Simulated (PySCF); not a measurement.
CH₆Cl₂GeSi.
Atom-mapped SMILES: `[Cl:1][CH:2]([Cl:3])[SiH2:4][GeH3:5]` (hydrogens: H6 on C2; H7, H8 on Si4; H9, H10, H11 on Ge5)

Computed, not measured: PySCF 2.14.0, PBE0-D3(BJ)/def2-SVP geometry optimisation, gas phase.

Some entries are withheld. Bonds in one row agree within 0.01 Å.

| coordinate | value |
| --- | --- |
| Cl1–C2, C2–Cl3 | ? |
| C2–Si4 | ? |
| Si4–Ge5 | ? |
| C2–H6 | 1.098 Å |
| Si4–H7, Si4–H8 | 1.494 Å |
| Ge5–H9, Ge5–H10, Ge5–H11 | 1.538 Å |
| Cl1–C2–Cl3 | ? |
| Cl1–C2–Si4 | 109.2° |
| Cl1–C2–H6 | ? |
| Si4–C2–H6 | 113.4° |
| C2–Si4–Ge5 | 108.6° |
| C2–Si4–H7 | ? |
| Ge5–Si4–H7 | 111.7° |
| H7–Si4–H8 | 109.2° |
| Si4–Ge5–H9 | 110.3° |
| H9–Ge5–H10 | 108.8° |

**Question.** Fill in the missing values.

**Answer.** 
- Cl1–C2, C2–Cl3 = 1.784 Å, drawn single (alkyl chlorine to CHCl2 carbon); equal to the sum of covalent radii, 1.78 Å.
- C2–Si4 = 1.914 Å, drawn single (CHCl2 carbon to SiH2 silicon); 0.04 Å above the sum of covalent radii, 1.87 Å.
- Si4–Ge5 = 2.380 Å, drawn single (ends: SiH2 silicon; germanium bonded to Si and 3 H); 0.07 Å above the sum of covalent radii, 2.31 Å.
- Cl1–C2–Cl3 = 111.6°, at the CHCl2 carbon; the outer atoms are 2.951 Å apart.
- Cl1–C2–H6 = 106.7°, at the CHCl2 carbon; the outer atoms are 2.348 Å apart.
- C2–Si4–H7 = 107.7°, at the SiH2 silicon; the outer atoms are 2.762 Å apart.

Radii are Cordero's, carbon taken as 0.76, 0.73 or 0.69 Å for four, three, and two or fewer neighbours.

No frequency check. One conformer, not necessarily the lowest (Cl1–C2–Si4–Ge5 61°).

Time: 70 s; peak memory 0.52 GiB. Hardware: Arm Neoverse N1, one thread, on a shared host. That covers the optimisation of the geometry.
